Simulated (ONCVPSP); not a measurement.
# Building the ONCV potential for Nb (PBE, scalar-relativistic).

- Element: Nb
- Generator: ONCVPSP 4.0.1
- Type: optimised norm-conserving Vanderbilt (ONCV)
- Functional: PBE
- Relativity: scalar-relativistic
- Frozen core: [Kr]
- Valence charge: 5
- Reference configuration: 4d4 (charge +1)
- Partial waves: s scattering state at 0.03 Ha: rc 1.90 bohr, ncon 3, nbas 6, qcut 3.1 1/bohr, 2 projectors, debl 0.4 Ha; p scattering state at 0.28 Ha: rc 1.75 bohr, ncon 3, nbas 6, qcut 4.7 1/bohr, 2 projectors, debl 0.9 Ha; 4d: rc 2.10 bohr, ncon 4, nbas 8, qcut 7.2 1/bohr, 2 projectors, debl 2 Ha
- Local potential: polynomial inside 1.35 bohr (lpopt 5, dvloc0 3 Ha)
- Core correction: none

(1) Does this generation succeed?

## Answers

(1) No. ONCVPSP 4.0.1 stopped with "ERROR pspot: first pseudo wave function has node, program will stop": the optimised pseudo-wave of the first projector has a node, so the radial equation cannot be inverted for a potential. It happened in the s channel.

The ONCVPSP run behind this lasted 0.43 s of wall time on one thread (processor not recorded).
